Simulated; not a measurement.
Ionisation ladder of radium, from Ra LXXI to Ra LXXIII. Each ion is in the ground configuration listed by NIST, and IE = E(next ion) - E(this ion). Method: non-relativistic Kohn-Sham, PBE, spin-unpolarised, spherical densities, point nucleus; relativity is left out, which matters for an element this heavy; computed with a radial shooting solver on a logarithmic mesh with Libxc functionals.

species    configuration  E (hartree)  IE, Delta-SCF (eV)  IE, NIST (eV)    kind  error (eV)
Ra LXXI             [Ar]  -17403.6872              8540.1           8730  theory      -189.9
Ra LXXII    [Ne] 3s2 3p5  -17089.8426              8687.2           8880  theory      -192.8
Ra LXXIII   [Ne] 3s2 3p4  -16770.5949              8834.5           9040  theory      -205.5

Reference values: NIST Atomic Spectra Database (exp. = measured, semi-emp. = semi-empirical, theory = theoretical value adopted there). The ionisation energy per charge of the ion left behind rises most, in proportion, at Ra LXXII ([Ne] 3s2 3p5), from 120.28 to 120.66 eV. Relativity is left out here, which matters for elements this heavy. Spin polarisation and multiplet splitting are left out, so open shells lie too high by an amount that depends on their filling.

Beside tabulated values, note that spin-unpolarised runs miss the spin-polarisation part of the exchange energy of open shells.

Time and hardware: 4 timed runs behind this needed 0.08 to 5.4 s of wall time each, on one thread (processor not recorded).
